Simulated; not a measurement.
Values are calculated unless marked as measured or tabulated.
Coulomb parameter of the 3d shell of the iron ion Fe+ in the model configuration [Ar] 3d6 4s1, as a second difference U = [E(n + 0.5) + E(n - 0.5) - 2 E(n)] / (0.5)^2 with all orbitals relaxed. "Bare": the charge of the atom changes with n. "Screened": the 4s shell takes up the change at fixed total charge, which measures U(3d,3d) + U(4s,4s) - 2 U(3d,4s). Code: a radial shooting solver on a logarithmic mesh with Libxc functionals. Model: Dirac Kohn-Sham, PBE, spin-unpolarised, spherical densities, point nucleus; open shells are shared between the two j in proportion to 2j + 1. Estimate both.

Answer. U(bare) = 14.181 eV, U(screened by 4s) = 3.386 eV.

Run times: 5 timed runs behind this took 0.08 to 0.1 s of wall time each (median 0.09 s), on one thread (processor not recorded).
